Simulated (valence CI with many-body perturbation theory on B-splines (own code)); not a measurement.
Values are calculated unless marked as measured or tabulated.
**Level structure of Fr XVI**

Method: valence CI with perturbative core correlation (CI+MBPT): four valence electrons over a frozen Dirac-Fock core [Xe] 4f14, a basis of 9 s, 9 p, 10 d, 8 f, 5 g, 3 h, 1 i functions for each j, with the one-electron correlation potential Σ1 (screened to all orders), the two-electron term Σ2, the three-electron term Σ3, Breit, model QED; selected single and double excitations, second order for the rest (own B-spline code, finite nucleus).

No measured levels were compared; by estimate terms of the open shell hold to 2 to 4 % of their energy, and close levels can change places. The list stops below the first excitations out of the core. Only levels of the ground parity were solved; by the run's estimate the other parity begins above the list, which can be wrong where configurations are misplaced.

Levels 1 to 34 of 34, with energies above the lowest level, (5d3/2^4) J=0. "Leading %" is the weight of the configuration and term that name the level; weights of strongly mixed levels are sums over their largest components and can fall short. In the jj column 3d3/2^4 stands for four electrons in 3d with j = 3/2.

```csv
No.,Configuration,Term,J,E (cm⁻¹),Leading %,Leading jj,g
1,5d⁴,³P,0,0.0,55,5d3/2^4 (95 %),
2,5d⁴,⁵D,1,37379,67,5d3/2^3 5d5/2 (96 %),1.499
3,5d⁴,⁵D,2,54681,59,5d3/2^3 5d5/2 (76 %),1.320
4,5d⁴,³F,4,56842,30,5d3/2^3 5d5/2 (95 %),1.105
5,5d⁴,⁵D,3,61074,36,5d3/2^3 5d5/2 (81 %),1.218
6,5d⁴,⁵D,0,89755,60,5d3/2^2 5d5/2^2 (94 %),
7,5d⁴,⁵D,4,93758,42,5d3/2^2 5d5/2^2 (93 %),1.161
8,5d⁴,⁵D,2,94281,31,5d3/2^2 5d5/2^2 (80 %),1.125
9,5d⁴,³G,3,96355,43,5d3/2^2 5d5/2^2 (81 %),1.103
10,5d⁴,³H,5,103630,69,5d3/2^2 5d5/2^2 (99 %),1.083
11,5d⁴,³P,1,107350,50,5d3/2^2 5d5/2^2 (90 %),1.170
12,5d⁴,³H,6,108960,53,5d3/2^2 5d5/2^2 (98 %),1.087
13,5d⁴,³G,4,115170,59,5d3/2^2 5d5/2^2 (96 %),1.033
14,5d⁴,³F,3,115320,43,5d3/2^2 5d5/2^2 (92 %),1.118
15,5d⁴,³D,2,116470,36,5d3/2^2 5d5/2^2 (94 %),1.110
16,5d⁴,³F,2,134600,43,5d3/2^2 5d5/2^2 (88 %),1.011
17,5d⁴,³F,4,136920,54,5d3/2^2 5d5/2^2 (61 %),1.234
18,5d⁴,³F,3,149410,47,5d3/2 5d5/2^3 (92 %),1.151
19,5d⁴,¹G,4,151720,35,5d3/2 5d5/2^3 (60 %),1.109
20,5d⁴,³P,2,154850,48,5d3/2^2 5d5/2^2 (80 %),1.244
21,5d⁴,³D,1,156640,61,5d3/2 5d5/2^3 (93 %),0.882
22,5d⁴,³G,5,157490,69,5d3/2 5d5/2^3 (99 %),1.148
23,5d⁴,¹I,6,159760,53,5d3/2 5d5/2^3 (98 %),1.077
24,5d⁴,³P,0,166360,57,5d3/2 5d5/2^3 (64 %),
25,5d⁴,³F,2,169990,54,5d3/2 5d5/2^3 (82 %),1.027
26,5d⁴,¹F,3,172610,38,5d3/2 5d5/2^3 (95 %),1.091
27,5d⁴,¹S,0,191110,65,5d3/2^2 5d5/2^2 (53 %),
28,5d⁴,³F,3,191940,67,5d3/2 5d5/2^3 (99 %),1.064
29,5d⁴,³P,1,191950,92,5d3/2 5d5/2^3 (96 %),1.446
30,5d⁴,¹G,4,195310,74,5d3/2 5d5/2^3 (91 %),1.040
31,5d⁴,¹D,2,199050,63,5d3/2 5d5/2^3 (66 %),1.117
32,5d⁴,³F,4,213910,51,5d5/2^4 (91 %),1.162
33,5d⁴,¹D,2,231770,50,5d5/2^4 (74 %),1.039
34,5d⁴,¹S,0,270400,62,5d5/2^4 (78 %),
```

The ionisation energy to 5d³ ⁴F3/2 of the next ion comes out as 325.39 eV (NIST: 324 ± 3 eV (theoretical)). All 34 levels together are meant to be complete up to 509990 cm⁻¹.

Timing: the calculation behind this took 3.1 min of wall time on one thread of Intel Xeon Platinum 8488C (Sapphire Rapids). The host was shared with other jobs, which can slow a run.
